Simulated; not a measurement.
The numbers below are computed, except where a source is named.
Ti III, 20 electrons, occupied as [Ar] 3d2 (the NIST ground configuration).

Level of theory: Dirac Kohn-Sham, BLYP, spin-unpolarised, spherical densities, point nucleus; open shells are shared between the two j in proportion to 2j + 1; speed of light set to 1370.36 atomic units (10 times the physical value, a model run) (a radial shooting solver on a logarithmic mesh with Libxc functionals).

Energy parts (eV):
total: -23092.263
kinetic: 23075.282
electron-nucleus: -54373.919
Hartree: 9338.434
exchange-correlation: -1132.059

Orbitals (lengths in bohr, moments of r in powers of bohr; <r^-3> diverges for s and p1/2; r(max) is where P^2 peaks):
orbital  occ.  eigenvalue (eV)   <1/r>  <r^-3>      <r>   r(max)
1s1/2       2        -4855.124   21.53       -  0.07016  0.04612
2s1/2       2        -546.8921   4.492       -   0.3277   0.2713
2p1/2       2        -459.6428   4.431       -   0.2908   0.2203
2p3/2       4        -459.5858   4.431   258.3   0.2909   0.2203
3s1/2       2         -77.5071   1.385       -    1.014   0.8748
3p1/2       2         -54.5366   1.263       -    1.085   0.9024
3p3/2       4         -54.5301   1.263   29.78    1.086   0.9025
3d3/2     0.8         -19.8138  0.9246   2.158    1.435   0.9653
3d5/2     1.2         -19.8132  0.9246   2.158    1.435   0.9654
4s1/2       0         -17.0270  0.4462       -    2.939    2.611
4p1/2       0         -12.6167  0.3799       -    3.437    3.041
4p3/2       0         -12.6160  0.3799   3.137    3.437    3.041

The highest occupied level is 3d5/2 at -19.813 eV. The density falls to 0.001 e/bohr^3 at r = 3.17 bohr.

The run behind this took 0.09 s of wall time on one thread (processor not recorded).
